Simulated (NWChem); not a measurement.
System: C$_{2}$H$_{3}$NO$_{2}$Si; SMILES O1[Si@H](N=C1)C=O

Output (shortened):

```
             Northwest Computational Chemistry Package (NWChem) 7.3.0
             --------------------------------------------------------

 C1  symmetry detected

                             Geometry "geometry" -> ""
                             -------------------------

 Output coordinates in angstroms (scale by  1.889725989 to convert to a.u.)

  No.       Tag          Charge          X              Y              Z
 ---- ---------------- ---------- -------------- -------------- --------------
    1 O                    8.0000     0.08791449     2.68925371     0.05331803
    2 C                    6.0000    -0.13387086     1.59063474     0.52810647
    3 Si                  14.0000     0.00689949    -0.01076153    -0.54584330
    4 N                    7.0000     1.19306935    -1.19776805     0.08847488
    5 C                    6.0000     0.12114333    -1.85842826     0.41280411
    6 O                    8.0000    -1.08216620    -1.28578880     0.04678835
    7 H                    1.0000    -0.38613808     1.46046098     1.62871063
    8 H                    1.0000    -0.09108248     0.27849167    -2.00970091
    9 H                    1.0000     0.05952104    -2.82487307     0.95715780

 Effective nuclear repulsion energy (a.u.)     272.1613908881

                                 NWChem DFT Module
                                 -----------------

 Summary of "ao basis" -> "ao basis" (spherical)
 ------------------------------------------------------------------------------
       Tag                 Description            Shells   Functions and Types
 ---------------- ------------------------------  ------  ---------------------
 O                          def2-svp                 6       14   3s2p1d
 C                          def2-svp                 6       14   3s2p1d
 Si                         def2-svp                 8       18   4s3p1d
 N                          def2-svp                 6       14   3s2p1d
 H                          def2-svp                 3        5   2s1p

            General Information
            -------------------
          SCF calculation type: DFT
          Wavefunction type:  closed shell.
          No. of atoms     :     9
          No. of electrons :    52
           Alpha electrons :    26
            Beta electrons :    26
          Charge           :     0
          Spin multiplicity:     1
          Use of symmetry is: off; symmetry adaption is: off
          Maximum number of iterations: 150
          AO basis - number of functions:   103
                     number of shells:    47
          Convergence on energy requested:  1.00D-06
          Convergence on density requested:  1.00D-05
          Convergence on gradient requested:  5.00D-04

              XC Information
              --------------
                         SCAN Method XC Functional
                  SCAN metaGGA Exchange Functional  1.000
                        SCAN Correlation Potential  1.000

             Grid Information
             ----------------
          Grid used for XC integration:  xcoarse
          Radial quadrature: Mura-Knowles
          Angular quadrature: Lebedev.
          Tag              B.-S. Rad. Rad. Pts. Rad. Cut. Ang. Pts.
          ---              ---------- --------- --------- ---------
          O                   0.60       21          13.0       194
          C                   0.70       21          11.0       194
          Si                  1.10       42           8.0       194
          N                   0.65       21           9.0       194
          H                   0.35       21          11.0       194
          Grid pruning is: on
          Number of quadrature shells:   210
          Spatial weights used:  Erf1

      Superposition of Atomic Density Guess
      -------------------------------------

 Sum of atomic energies:        -569.11249176

      Non-variational initial energy
      ------------------------------

 Total energy =    -571.615936
 1-e energy   =   -1324.160252
 2-e energy   =     480.382925
 HOMO         =      -0.272167
 LUMO         =      -0.079022

     ---------------------------------------------
      Total Density - Mulliken Population Analysis
     ---------------------------------------------

    Atom       Charge   Shell Charges
 -----------   ------   -------------------------------------------------------
    1 O    8     8.67   1.99  1.13  0.69  3.02  1.83  0.01
    2 C    6     5.55   1.99  0.96  0.34  1.53  0.66  0.07
    3 Si  14    12.92   2.00  1.99  0.98  0.22  5.93  0.93  0.62  0.25
    4 N    7     7.87   1.99  1.11  0.64  2.49  1.62  0.02
    5 C    6     5.28   1.99  0.93  0.22  1.53  0.53  0.09
    6 O    8     8.76   1.99  1.12  0.72  2.99  1.93  0.01
    7 H    1     0.95   0.69  0.25  0.02
    8 H    1     1.07   0.68  0.38  0.01
    9 H    1     0.92   0.67  0.23  0.02

   convergence    iter        energy       DeltaE   RMS-Dens  Diis-err
 ---------------- ----- ----------------- --------- --------- ---------
 d= 0,ls=0.0,diis     1   -572.1039407639 -8.44D+02  2.49D-02  1.56D+00
 d= 0,ls=0.0,diis     2   -571.2566094785  8.47D-01  1.83D-02  9.41D+00
 d= 0,ls=0.0,diis     3   -572.2721945593 -1.02D+00  4.68D-03  3.00D-01
 d= 0,ls=0.0,diis     4   -572.2925945636 -2.04D-02  1.78D-03  1.08D-01
 d= 0,ls=0.0,diis     5   -572.3023764230 -9.78D-03  7.34D-04  6.56D-03
  Resetting Diis
 d= 0,ls=0.0,diis     6   -572.3027826068 -4.06D-04  3.43D-04  2.66D-03
 d= 0,ls=0.0,diis     7   -572.3030666990 -2.84D-04  2.69D-04  1.66D-04
 d= 0,ls=0.0,diis     8   -572.3029612200  1.05D-04  1.96D-04  1.06D-03
 d= 0,ls=0.0,diis     9   -572.3030851183 -1.24D-04  3.83D-05  3.15D-05
 d= 0,ls=0.0,diis    10   -572.3030887150 -3.60D-06  7.09D-06  8.67D-07
 d= 0,ls=0.0,diis    11   -572.3030887935 -7.86D-08  3.25D-06  1.51D-07

         Total DFT energy =     -572.303088793547
      One electron energy =    -1326.823519834041
           Coulomb energy =      539.188403072066
    Exchange-Corr. energy =      -56.829362919698
 Nuclear repulsion energy =      272.161390888126

 Numeric. integr. density =       52.001886027846

                       DFT Final Molecular Orbital Analysis
                       ------------------------------------

 Vector   24  Occ=2.000000D+00  E=-2.664990D-01
              MO Center=  1.5D-01, -1.2D+00,  3.1D-02, r^2= 2.3D+00
   Bfn.  Coefficient  Atom+Function         Bfn.  Coefficient  Atom+Function
  ----- ------------  ---------------      ----- ------------  ---------------
    80      0.355901  6 O  pz                52      0.295864  4 N  pz
    83      0.292433  6 O  pz                55     -0.243284  4 N  pz
    51      0.222339  4 N  py                79      0.223190  6 O  py
    82      0.180188  6 O  py                54     -0.173303  4 N  py
    50     -0.164528  4 N  px                66     -0.135468  5 C  pz

 Vector   25  Occ=2.000000D+00  E=-2.594622D-01
              MO Center=  6.0D-01, -1.2D+00,  1.5D-01, r^2= 2.3D+00
   Bfn.  Coefficient  Atom+Function         Bfn.  Coefficient  Atom+Function
  ----- ------------  ---------------      ----- ------------  ---------------
    50      0.395870  4 N  px                78     -0.310084  6 O  px
    53     -0.273577  4 N  px                81     -0.243159  6 O  px
    52      0.232570  4 N  pz                49     -0.188305  4 N  s
    48     -0.167821  4 N  s                 55     -0.163811  4 N  pz
    80      0.157912  6 O  pz                31      0.149322  3 Si s

 Vector   26  Occ=2.000000D+00  E=-2.277480D-01
              MO Center=  1.7D-02,  1.8D+00,  2.5D-01, r^2= 2.8D+00
   Bfn.  Coefficient  Atom+Function         Bfn.  Coefficient  Atom+Function
  ----- ------------  ---------------      ----- ------------  ---------------
     6      0.463790  1 O  pz                 9      0.357376  1 O  pz
    89     -0.252088  7 H  s                  5      0.239951  1 O  py
    90     -0.213671  7 H  s                  8      0.198074  1 O  py
    31      0.194861  3 Si s                 37      0.193196  3 Si py
    20     -0.144394  2 C  pz                17      0.136021  2 C  s

 Vector   27  Occ=0.000000D+00  E=-1.274308D-01
              MO Center= -5.6D-02,  1.5D+00,  1.8D-01, r^2= 2.5D+00
   Bfn.  Coefficient  Atom+Function         Bfn.  Coefficient  Atom+Function
  ----- ------------  ---------------      ----- ------------  ---------------
    18     -0.416503  2 C  px                 4      0.400920  1 O  px
    21     -0.391596  2 C  px                 7      0.369615  1 O  px
    39     -0.289255  3 Si px                49      0.200563  4 N  s
    36     -0.152098  3 Si px                77     -0.124281  6 O  s
    42     -0.106423  3 Si d -2              51     -0.104102  4 N  py

[...]

                         DFT ENERGY GRADIENTS

    atom               coordinates                        gradient
                 x          y          z           x          y          z
   1 O       0.166134   5.081953   0.100756    0.003941   0.019031  -0.007640
   2 C      -0.252979   3.005864   0.997977   -0.002456  -0.014413   0.003154
   3 Si      0.013038  -0.020336  -1.031494    0.000905   0.007700  -0.001365
   4 N       2.254574  -2.263453   0.167193    0.016242   0.001072  -0.000201
   5 C       0.228928  -3.511920   0.780087   -0.003395  -0.003661   0.001587
   6 O      -2.044998  -2.429789   0.088417   -0.014223  -0.002990   0.000652
   7 H      -0.729695   2.759871   3.077817   -0.001396  -0.001166   0.005585
   8 H      -0.172121   0.526273  -3.797784    0.000120   0.001057  -0.005612
   9 H       0.112478  -5.338236   1.808766    0.000262  -0.006629   0.003841
```

Level: SCAN/def2-SVP. Structure relaxed at the PBE-D3(BJ)/def2-SVP level.

Task: Write an input that gives this output.

Result: This is not unique; one that fits is the input that was run:
```
start job
memory heap 200 mb stack 900 mb global 1100 mb
geometry units angstroms noautoz
  O      0.102100     2.664374     0.031918
  C     -0.169633     1.571898     0.494772
  Si     0.031501    -0.038403    -0.556004
  N      1.150192    -1.235999     0.173816
  C      0.048082    -1.880820     0.419267
  O     -1.116213    -1.295490    -0.040780
  H     -0.506714     1.452400     1.573665
  H      0.049149     0.242127    -2.024724
  H     -0.067531    -2.842691     0.962932
end
basis spherical
  O library def2-svp
  C library def2-svp
  Si library def2-svp
  N library def2-svp
  H library def2-svp
end
dft
  xc scan
  grid xcoarse
  iterations 150
  mulliken
end
task dft gradient
```
